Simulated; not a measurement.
The same redistribution along the group Mg, Zn, Cd.

Isolated molecules relaxed with PBE0-D4/def2-TZVP; ΔE leaves out vibrations. CCSD(T)/CBS is the MP2 limit (def2-TZVPP, def2-QZVPP) plus CCSD(T) − MP2 in def2-TZVPP, frozen cores. Functionals use def2-TZVPP. Elements past krypton have def2 core potentials. For Cd, Mg outer-core shells are correlated without core-valence functions, which leaves a few kJ/mol of doubt a bond. Scalar relativity is left out up to krypton. Each species was taken in one conformer, which may not be the lowest.

```json
{"reaction": "`[F][Mg][O][SiH3]` + `[CH3][AlH][OH]` → `[OH][AlH][SiH3]` + `C[O][Mg][F]`", "CCSD(T)/CBS(def2) (kJ/mol)": "222"}
{"reaction": "`[F][Zn][O][SiH3]` + `[CH3][AlH][OH]` → `[OH][AlH][SiH3]` + `C[O][Zn][F]`", "CCSD(T)/CBS(def2) (kJ/mol)": "?"}
{"reaction": "`[F][Cd][O][SiH3]` + `[CH3][AlH][OH]` → `[OH][AlH][SiH3]` + `C[O][Cd][F]`", "CCSD(T)/CBS(def2) (kJ/mol)": "212"}
```

Question: Fill in the missing values. (Estimate.)

Answer: the program gave: `[F][Zn][O][SiH3]` + `[CH3][AlH][OH]` → `[OH][AlH][SiH3]` + `C[O][Zn][F]`: +214.3 kJ/mol.

Largest T1 diagnostic: 0.018, for `C[O][Cd][F]`.

Wall times of runs on species here (7 to 8 atoms): PBE0-D4/def2-TZVPP single point (8 runs), 1.6 to 9.6 s each; PBE0-D4/def2-TZVP vibrational analysis (7 runs), 50 s to 2.3 min each. They ran on 2 to 4 threads of Arm Neoverse V1 or Arm Neoverse V2 (where recorded). Some hosts were shared with other jobs. The program was a development build.
